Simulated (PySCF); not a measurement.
Predicted microwave data (PBE0-D3(BJ)/def2-SVP geometry optimisation, gas phase (PySCF 2.14.0)) for one isomer of CH5NOSi:

| Quantity | Value |
| --- | --- |
| Rotational constants | A = 17323, B = 3474, C = 3190 MHz |
| Dipole components | \|μa\| = 1.06 D, \|μb\| = 0.06 D, \|μc\| = 0.18 D |
| Inertial defect | -16.22 u·Å² |
| κ | -0.96 |

**Question.** Which structure is it? (One computed conformer of each.)
A. `[O:1]=[CH:2][NH:3][SiH3:4]` with O1–C2–N3–Si4 0°
B. `[CH2:1]=[N:2][SiH2:3][OH:4]` with C1–N2–Si3–O4 124°, N2–Si3–O4–H 55°
C. `NC(=O)[SiH3]`
D. `[NH2:1][SiH2:2][CH:3]=[O:4]` with H–N1–Si2–C3 -141° and 75°, N1–Si2–C3–O4 -163°

**Answer.** B. It is C=N[SiH2]O, a near-prolate asymmetric top, point group C1. The candidates at the same level (rigid rotor, commonest isotopes):

```
      SMILES  A (MHz)  B (MHz)  C (MHz)  μa (D)  μb (D)  μc (D)  Δ (u·Å²)  point group                        rotor
  O=CN[SiH3]    14202     4043     3270    1.27    3.12    0.00     -6.04           Cs               asymmetric top
NC(=O)[SiH3]    10210     4328     3154    0.01    3.50    0.01     -6.02            –               asymmetric top
  C=N[SiH2]O    17323     3474     3190    1.06    0.06    0.18    -16.22           C1  near-prolate asymmetric top
  N[SiH2]C=O    18800     3026     2738    3.43    0.86    0.16     -9.32           C1  near-prolate asymmetric top
```

`N[SiH2]C=O` has C 14 % too low; `O=CN[SiH3]` has A 18 % too low; `NC(=O)[SiH3]` has A 41 % too low. No structure here is proved a minimum.

Run times: 4 timed runs behind this (PBE0-D3(BJ)/def2-SVP geometry optimisation; inputs of 9 atoms) took 13 to 35 s of wall time each, on one thread of Arm Neoverse V1 or Intel Xeon Platinum 8488C (where recorded). Some hosts were shared with other jobs, which can slow a run.
